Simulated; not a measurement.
Consider the redistribution: `C[O][GeH]([Cl])[O][SiH3]` + `C[NH][Al]([CH3])[Cl]` → `C[NH][GeH]([Cl])[O]C` + `[CH3][Al]([Cl])[O][SiH3]`.

Computed with an electronic-structure code on PBE0-D4/def2-TZVP structures; ΔE is electronic, products minus reactants. CCSD(T)/CBS is the MP2 limit (def2-TZVPP, def2-QZVPP) plus CCSD(T) − MP2 in def2-TZVPP, frozen cores. DFT in def2-TZVPP. B3LYP here is the variant with VWN-RPA as its local correlation; programs differ in this. For Ge outer-core shells are correlated without core-valence functions, which leaves a few kJ/mol of doubt a bond. Scalar relativity is left out up to krypton. One conformer a species, not always the lowest.

```json
{"level": "r2SCAN-D4", "ΔE (kJ/mol)": "-28.2", "difference from CCSD(T)/CBS": "2.4"}
{"level": "B3LYP-D4", "ΔE (kJ/mol)": "-28.5", "difference from CCSD(T)/CBS": "2.1"}
{"level": "ωB97X-V", "ΔE (kJ/mol)": "-28.3", "difference from CCSD(T)/CBS": "2.3"}
{"level": "PBE0", "ΔE (kJ/mol)": "-29.9", "difference from CCSD(T)/CBS": "0.7"}
{"level": "B3LYP", "ΔE (kJ/mol)": "-31.0", "difference from CCSD(T)/CBS": "-0.4"}
{"level": "SCS-MP2/def2-TZVPP", "ΔE (kJ/mol)": "-30.6", "difference from CCSD(T)/CBS": "0.0"}
{"level": "MP2/def2-QZVPP", "ΔE (kJ/mol)": "-31.7", "difference from CCSD(T)/CBS": "-1.1"}
{"level": "SCS-MP2/def2-QZVPP", "ΔE (kJ/mol)": "-30.8", "difference from CCSD(T)/CBS": "-0.2"}
{"level": "MP2/CBS(def2)", "ΔE (kJ/mol)": "-32.3", "difference from CCSD(T)/CBS": "-1.7"}
{"level": "CCSD/CBS(def2)", "ΔE (kJ/mol)": "-31.8", "difference from CCSD(T)/CBS": "-1.2"}
{"level": "CCSD(T)/CBS", "ΔE (kJ/mol)": "-30.6", "difference from CCSD(T)/CBS": "0"}
```

Largest T1 diagnostic among the species: 0.012.

CCSD(T)/CBS has its own doubt, a few kJ/mol and more with outer-core shells, so smaller differences from it don't rank the levels.

Wall-clock times of runs on species here (11 to 14 atoms): PBE0-D4/def2-TZVPP single point (4 runs), 2.3 to 6 s each on 2 to 4 threads, plus one NVIDIA H100 GPU for 2 of the runs; PBE0-D4/def2-TZVP vibrational analysis (2 runs), 3.3 to 3.7 min each on 4 threads. They ran on AMD EPYC 7R13 or Arm Neoverse V1 (where recorded). Some hosts and some GPUs were shared, and the program was a development build.
